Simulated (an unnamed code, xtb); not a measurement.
GFN2-xTB against PBE0-D3(BJ) for C3H6F2 (1,2-difluoropropane), multiplicity 1. The SMILES C[C@@H](F)CF and C[C@H](F)CF are mirror images, equal in energy in mirrored conformations; here the first is in an F–C–C–F anti conformation and the second in a gauche one, and the energy between them is due to conformation alone. Each level is taken at its own relaxed geometries (xtb for GFN2-xTB; the unnamed code for the rest; where no basis is named, def2-TZVP; DFT functionals carry a dispersion term only where D3 is named).

The structure compared is the lowest at PBE0-D3(BJ) among those that both levels reach and that pass the checks made (modes over 15 cm⁻¹, clear bonding, no singlet with degenerate open orbitals and, where defined, T1 under 0.022 for singlets or 0.03 for open shells and <S²> within 0.1 of the pure value). It is the gauche structure, C[C@H](F)CF. Its geometry at PBE0-D3(BJ):

```xyz
11

C      1.2528    -0.2785     0.1193
C      0.0359     0.5849    -0.0913
F     -0.0417     1.5131     0.9394
C     -1.2585    -0.1828    -0.1541
F     -1.3780    -1.0564     0.9053
H      1.1590    -0.8426     1.0473
H      2.1472     0.3431     0.1691
H      1.3652    -0.9834    -0.7075
H      0.1195     1.1564    -1.0248
H     -1.2967    -0.7630    -1.0820
H     -2.1045     0.5090    -0.1208
```
Charge 0, spin multiplicity 1.

```csv
quantity,GFN2-xTB,PBE0-D3(BJ),GFN2-xTB − PBE0-D3(BJ)
"C[C@@H](F)CF (C1) above C[C@H](F)CF (C1) [another conformation, F–C–C–F torsions 175° against 72°] (kcal/mol)",-1.8,0.3,-2.0
mean C–C bond (Å),1.524,1.507,+0.018
mean C–H bond (Å),1.091,1.093,-0.002
mean F–C bond (Å),1.376,1.384,-0.008
highest mode (cm⁻¹),3058,3161,-103
harmonic zero-point energy (kcal/mol),54.11,55.96,-1.85
```

Rows whose sign GFN2-xTB reverses: C[C@@H](F)CF (C1) above C[C@H](F)CF (C1) [another conformation, F–C–C–F torsions 175° against 72°].

Energy differences are electronic, without zero-point terms. The ab initio and DFT runs are restricted. Only some starts were tried; other isomers or loose complexes may lie lower. Modes are matched by rank, not by symmetry. 

PBE0-D3(BJ) is itself an approximate functional, so these are differences between two approximations. Differences are taken before rounding.
Bonds are judged by distance (1.2 times the sum of covalent radii, 1.32 for bridging hydrogen, 1.5 where pieces are held stiffly; atoms across a flat four-ring of two O, N, S or halogen bridges, and doubly bridged s-block atoms, are not joined).
